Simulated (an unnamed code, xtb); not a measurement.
One start, two levels: [Al(Me)(OiPr)]+ (intended: SMILES [CH3][Al+][O]C(C)C), flat 2D drawing taken as the geometry.

```xyz
16

Al     0.3637    -1.1287     0.9093
C     -0.2663    -2.0522     2.0691
H     -0.6951    -2.6810     2.8586
H      0.6846    -2.5920     2.1557
H     -1.2170    -1.5125     1.9824
O     -0.5307     0.0195     0.2193
C      0.0993     0.9431    -0.9404
C     -1.2972     1.7358    -1.0677
C      1.4957     0.1503    -0.8132
H      0.5269     1.5699    -1.7277
H     -2.2412     2.2717    -1.1537
H     -0.8720     2.3591    -1.8504
H     -1.7229     1.1117    -0.2840
H      2.4394    -0.3854    -0.7272
H      1.9214     0.7743    -1.5968
H      1.3113    -0.5835    -0.0333
```
Charge +1, spin multiplicity 1.

With GFN2-xTB (xtb) the first stationary point (minimum) lies 410.4 kcal/mol below the start; it rearranges (lost C7–C9, C8–H13; formed Al1–C9, O6–H13); point group Cs.

Question: What does PBE0/def2-TZVP, restricted in the unnamed code give from the same start?

Answer: A different structure: the first stationary point (minimum) lies 501.7 kcal/mol below the start; it rearranges (lost C7–C9; formed Al1–C9); point group Cs.
Bond lengths (Å): Al1–C2 1.914, Al1–O6 1.884, Al1–C9 1.925, C2–H3 1.095, C2–H4 1.092, C2–H5 1.094, O6–C7 1.237, C7–C8 1.456, C7–H10 1.100, C8–H11 1.099, C8–H12 1.098, C8–H13 1.087, C9–H14 1.095, C9–H15 1.095 (the first ones only); angles (°): C2–Al1–O6 108.3, C2–Al1–C9 142.3, O6–Al1–C9 109.5, Al1–C2–H3 111.0, Al1–C2–H4 111.7, Al1–C2–H5 111.0, H3–C2–H4 108.0, H3–C2–H5 106.9, H4–C2–H5 108.0, Al1–O6–C7 132.7, O6–C7–C8 122.8, O6–C7–H10 118.7, C8–C7–H10 118.5, C7–C8–H11 108.2 (the first ones only). The run left the plane of its flat start without a push: numerical noise or an electronic solution of lower symmetry broke it.
PBE0: The intended structure (SMILES [CH3][Al+][O]C(C)C) lies 5.44 kcal/mol higher at this level. Bonds are judged by distance (1.2 times the sum of covalent radii, 1.32 for bridging hydrogen, 1.5 where pieces are held stiffly; atoms across a flat four-ring of two O, N, S or halogen bridges, and doubly bridged s-block atoms, are not joined).
